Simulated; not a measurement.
Consider the substitution at a C–O bond: `BN=CO` + CH₃SH → `BN=CSC` + H₂O.

Calculated with an electronic-structure code (gas phase, PBE0-D4/def2-TZVP geometries, no zero-point term in ΔE). CCSD(T)/CBS is the MP2 limit (def2-TZVPP, def2-QZVPP) plus CCSD(T) − MP2 in def2-TZVPP, frozen cores. This one scheme is used for every species. DFT in def2-TZVPP. One conformer a species, not always the lowest.

`BN=CO`:

```xyz
8

B    -0.855    0.786    1.023
N    -0.275   -0.008    0.081
C     0.216   -0.748   -0.781
O     1.499   -0.732   -1.180
H    -0.861    0.428    2.167
H    -1.339    1.831    0.690
H    -0.346   -1.509   -1.321
H     1.961   -0.047   -0.679
```

CH₃SH:

```xyz
6

C    -0.044   -0.248    0.422
S     0.631    0.088   -1.220
H     0.160    0.569    1.113
H     0.464   -1.143    0.782
H    -1.114   -0.450    0.380
H    -0.098    1.184   -1.477
```

`BN=CSC`:

```xyz
11

B     1.668   -1.065   -0.305
N     0.562   -0.531   -0.881
C    -0.461   -0.028   -1.370
S    -1.677    0.890   -0.511
C    -1.009    0.858    1.151
H     1.616   -2.178    0.137
H     2.673   -0.413   -0.255
H    -0.702   -0.119   -2.433
H    -0.933   -0.166    1.514
H    -1.707    1.417    1.774
H    -0.030    1.335    1.179
```

H₂O:

Z-matrix (Å, degrees):
```
O
H 1 0.960
H 1 0.960 2 105.1
```

```
       level  ΔE (kJ/mol)
      B2PLYP         -9.8
HF/CBS(def2)         14.8
```

Problem. What does CCSD(T)/CBS give? (Estimate.)

Solution. The calculation gave: -20.2 kJ/mol. The listed levels differ from it by 10.4, 35.0 kJ/mol.

Largest T1 diagnostic among the species: 0.015.

The D4 term adds −10.0 kJ/mol with B3LYP and −5.6 kJ/mol with PBE0; it sums over pairs of atoms, weighted by their polarisabilities, and B3LYP, whose exchange is more repulsive, gets the larger term. From PBE to PBE0 (25 % exact exchange), in def2-TZVPP and without D4, ΔE moves by +3.7 kJ/mol. In def2-TZVPP, CCSD(T) changes the Hartree–Fock value by −29.2 kJ/mol (the triples alone add −5.3 kJ/mol) and MP2 changes it by −37.6 kJ/mol.

B3LYP here is the variant with VWN-RPA as its local correlation; programs differ in this.

CCSD(T)/CBS has its own doubt, a few kJ/mol and more with outer-core shells, so smaller differences from it don't rank the levels.

Wall-clock times of runs on species here (3 to 11 atoms): PBE0-D4/def2-TZVPP single point (4 runs), 0.2 to 3.5 s each; PBE0-D4/def2-TZVP vibrational analysis (3 runs), 0.8 s to 2 min each; CCSD(T)/def2-QZVPP single point (2 runs), 1.4 to 14 s each; PBE0-D4/def2-TZVP relaxation (4 runs), 0.8 to 36 s each; MP2/def2-QZVPP single point (2 runs), 22 to 23 s each; CCSD(T)/def2-TZVPP single point (4 runs), 0.3 s to 2.1 min each. They ran on 2 to 4 threads of various Arm Neoverse and Intel Xeon processors (where recorded). Some hosts were shared with other jobs. The program was a development build.
